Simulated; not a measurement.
C2H3BClNO2 can be A, `C=NC(=O)OBCl`, or B, `BOC(Cl)OC#N`.

Isolated molecules relaxed with PBE0-D4/def2-TZVP; ΔE leaves out vibrations. CCSD(T)/CBS adds triple-zeta CCSD(T) − MP2 to the extrapolated MP2 energy (def2 sets, frozen cores). Functionals use def2-TZVPP. B3LYP here is the variant with VWN-RPA as its local correlation; programs differ in this. Each species was taken in one conformer, which may not be the lowest.

Question: Which isomer does CCSD(T)/CBS put lower? Give the gap. (Best estimate.)

Answer: the program gave: A, by 227.3 kJ/mol.

Question: Give E(B) − E(A) in kJ/mol with B3LYP-D4, CCSD(T)/def2-TZVPP, LDA (SPW92), PBE-D4, BLYP-D4, MP2/def2-TZVPP, B3LYP. (Best estimate.)

Answer: The calculation gave: B3LYP-D4 236.8, CCSD(T)/def2-TZVPP 224.5, LDA (SPW92) 244.6, PBE-D4 240.9, BLYP-D4 235.6, MP2/def2-TZVPP 219.9, B3LYP 235.8. None reverses the order clearly.

Question: Does the order hold for the free energy at 298.15 K (harmonic terms from PBE0-D4)? (An estimate is asked.)

Answer: Computed: Yes: G(B) − G(A) = +225.1 kJ/mol, for one conformer each. Modes under 60 cm⁻¹, often nearly free rotors, make the harmonic entropy too high.

Largest T1 diagnostic: 0.016.

Leaving LDA and LC-ωPBE aside and taking each functional with its dispersion term where it has one, the values, not all of them listed here, spread over 17.0 kJ/mol, from B2PLYP to B97M-V. LDA lies +4.4 kJ/mol from PBE without D4. In def2-TZVPP, CCSD(T) changes the Hartree–Fock value by −8.8 kJ/mol (the triples alone add +0.3 kJ/mol) and MP2 changes it by −13.4 kJ/mol.

Wall times of runs on species here (10 atoms): BLYP-D4/def2-TZVPP single point (2 runs), 2.3 to 2.7 s each; PBE0-D4/def2-TZVPP single point (2 runs), 3 to 3.9 s each; B97M-V/def2-TZVPP single point (2 runs), 7 to 12 s each; CCSD(T)/def2-TZVPP single point (2 runs), 3.8 to 5.7 min each. They ran on 4 threads of Arm Neoverse V2 or virtual AMD Turin. The hosts were shared, and the program was a development build.
